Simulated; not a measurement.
Reactions of `NC#C[SiH2][SiH3]`.

Computed with an electronic-structure code on PBE0-D4/def2-TZVP structures; ΔE is electronic, products minus reactants. CCSD(T)/CBS is the MP2 limit (def2-TZVPP, def2-QZVPP) plus CCSD(T) − MP2 in def2-TZVPP, frozen cores. This one scheme is used for every species. Functionals use def2-TZVPP. For Ge outer-core shells are correlated without core-valence functions, which leaves a few kJ/mol of doubt a bond. Scalar relativity is left out up to krypton. One conformer a species, not always the lowest.

| reaction | CCSD(T)/CBS(def2) (kcal/mol) |
| --- | --- |
| `NC#C[SiH2][SiH3]` + H₂ → `[SiH3][SiH3]` + `C#CN` | 6.0 |
| `NC#C[SiH2][SiH3]` + `BN[SiH2]Cl` → `BN([SiH2][SiH3])[SiH2]Cl` + `C#CN` | 1.3 |
| `NC#C[SiH2][SiH3]` + `O[SiH2]O` → `NC#C[SiH3]` + `O[SiH](O)[SiH3]` | ? |
| `NC#C[SiH2][SiH3]` + `[NH2][GeH3]` → `[SiH3][SiH2][NH][GeH3]` + `C#CN` | -1.7 |

(1) Fill in the missing values. (Estimate.)

Largest T1 diagnostic: 0.013, for `NC#C[SiH2][SiH3]`.

Answers

(1) Computed: `NC#C[SiH2][SiH3]` + `O[SiH2]O` → `NC#C[SiH3]` + `O[SiH](O)[SiH3]`: +3.1 kcal/mol.

Wall-clock times of runs on species here: PBE0-D4/def2-TZVP vibrational analysis (10 runs), 0.15 s to 2.7 min each. They ran on 2 to 4 threads of various AMD EPYC and Arm Neoverse processors (where recorded), plus one NVIDIA H100 GPU for one of the runs. Some shared hosts and GPUs; development build.
